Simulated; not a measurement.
A geometry optimisation was started from the structure below. ClH5O2Si2 (intended: SMILES O[Si@H](Cl)O[SiH3]), every atom displaced at random, sigma 0.30 A.

```xyz
10

O      2.5839     0.3868    -0.6059
Si     0.8879     0.3125    -0.0717
Cl     1.6174    -2.2990    -0.6284
O      0.0209     0.7586    -1.0753
Si    -1.7961     0.1393     0.0896
H      2.4546     0.4705     0.1913
H      0.7993     0.4599     1.1096
H     -2.7776     0.0614    -0.5538
H     -1.9831     0.8337     1.5042
H     -1.8072    -1.1236     0.0404
```
Charge 0, spin multiplicity 1.

Task: Where does a relaxation with PBE0/def2-TZVP, restricted take it?

Result: After 44 energy evaluations the energy has fallen by 287.6 kcal/mol and the intended bonds are there. Against the start: No longer counted as bonds: Si2–H6 (1.60 → 2.25 Å). Newly counted as bonds: Si2–Cl3 (2.77 → 2.06 Å), O4–Si5 (2.25 → 1.64 Å). The end point (C1): one very soft mode comes out imaginary (16i cm⁻¹), too small to tell a shallow saddle point from a minimum with numerical noise.

Final geometry:
```xyz
10

O      1.7763     0.9400    -0.6593
Si     1.2420    -0.1600     0.4159
Cl     1.6130    -2.0431    -0.3228
O     -0.3349     0.0631     0.6402
Si    -1.8446     0.1224    -0.0073
H      2.5168     0.7067    -1.2204
H      1.9179    -0.0537     1.7170
H     -1.8180     0.8289    -1.3119
H     -2.7129     0.8535     0.9455
H     -2.3557    -1.2576    -0.1968
```

Another start of this set ends 0.20 kcal/mol lower at this level (same bonds; that end against this one: another conformation, O–Si–O–Si torsions 153° against 59°; C1). Bonds are judged by distance (1.2 times the sum of covalent radii, 1.32 for bridging hydrogen, 1.5 where pieces are held stiffly; atoms across a flat four-ring of two O, N, S or halogen bridges, and doubly bridged s-block atoms, are not joined).
